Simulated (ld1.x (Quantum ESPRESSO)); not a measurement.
Transferability test, TM semilocal potential for californium (Cf)

Cf, norm-conserving Troullier–Martins (semilocal form), made with ld1.x (Quantum ESPRESSO) 7.5 (LDA (PZ), scalar-relativistic). Core [Rn], reference 5f9 6d1 7s2 7p0. Waves: 7p (bound, empty): rc 3.65 bohr; 6d (bound): rc 3.55 bohr; 5f (bound): rc 0.95 bohr; 7s (bound): rc 2.30 bohr. Local part: the s channel. Core correction: none.

Energies are relative to the spin-unpolarised reference configuration 5f9 6d1 7s2 7p0; without spin polarisation the order of configurations can differ from experiment. Spin-polarised rows fill each open shell by Hund’s rule, majority spin first.

```json
{"valence configuration": "5f10 6d0 7s1 7p0", "charge": "+1", "ΔE all-electron (eV)": "1.959", "error AE − PS (meV)": "-254"}
{"valence configuration": "5f10 6d0 7s0 7p0", "charge": "+2", "ΔE all-electron (eV)": "14.553", "error AE − PS (meV)": "-33"}
{"valence configuration": "5f10 6d0 7s1 7p1", "charge": "0", "ΔE all-electron (eV)": "-1.506", "error AE − PS (meV)": "-209"}
{"valence configuration": "5f10 6d0 7s1.5 7p0", "charge": "+0.5", "ΔE all-electron (eV)": "-2.159", "error AE − PS (meV)": "-278"}
{"valence configuration": "5f9 6d0 7s2 7p0", "charge": "+1", "ΔE all-electron (eV)": "5.254", "error AE − PS (meV)": "+34"}
{"valence configuration": "5f9 6d1 7s2 7p0 (spin-polarised)", "charge": "0", "ΔE all-electron (eV)": "-3.629", "error AE − PS (meV)": "+5206"}
{"valence configuration": "5f10 6d0 7s2 7p0 (spin-polarised)", "charge": "0", "ΔE all-electron (eV)": "-6.895", "error AE − PS (meV)": "+2517"}
```

What are ΔE and the potential's error for 5f10 6d1 7s0 7p0?

ΔE = 4.951 eV all-electron; the error (AE − PS) is -318 meV.

What are ΔE and the potential's error for 5f10 6d0 7s2 7p0?

ΔE = -4.903 eV all-electron; the error (AE − PS) is -279 meV.

Run time: the calculation behind this took 3.2 s on one thread (processor not recorded).
